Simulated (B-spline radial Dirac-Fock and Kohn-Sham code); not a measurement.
# Compton profile of Hs⁹⁸⁺

System: Hs⁹⁸⁺ in the configuration [He] 2s2 2p6 (predicted ground configuration).

Method: the impulse approximation on Dirac-Fock densities. Computed with an atomic code on a B-spline grid. pz is in atomic units of momentum; subshell profiles are per electron, for a selection of subshells; open shells are spread over both j values by their weights.

```
 pz  J total  J 1s1/2  J 2p1/2   J 2p3/2
  0   0.1198  0.00559  0.00944    0.0123
2.2   0.1195  0.00559  0.00944    0.0123
3.2   0.1191  0.00558  0.00944    0.0123
4.5   0.1183  0.00557  0.00944    0.0123
6.3   0.1169  0.00555  0.00943    0.0123
8.9   0.1141  0.00552  0.00941    0.0122
 13   0.1077  0.00544  0.00931    0.0120
 18  0.09726  0.00530  0.00904    0.0113
 25  0.07979  0.00505  0.00830   0.00966
 36  0.05312  0.00455  0.00651   0.00638
 50  0.02991  0.00383  0.00414   0.00310
 71  0.01392  0.00279  0.00185  0.000928
```

J(0) = 0.1198. The 2p3/2 subshell gives the largest part, 41 %.

Mean momentum ⟨p⟩ by subshell (a.u.): 1s1/2 159, 2s1/2 57.0, 2p1/2 72.5, 2p3/2 51.0.
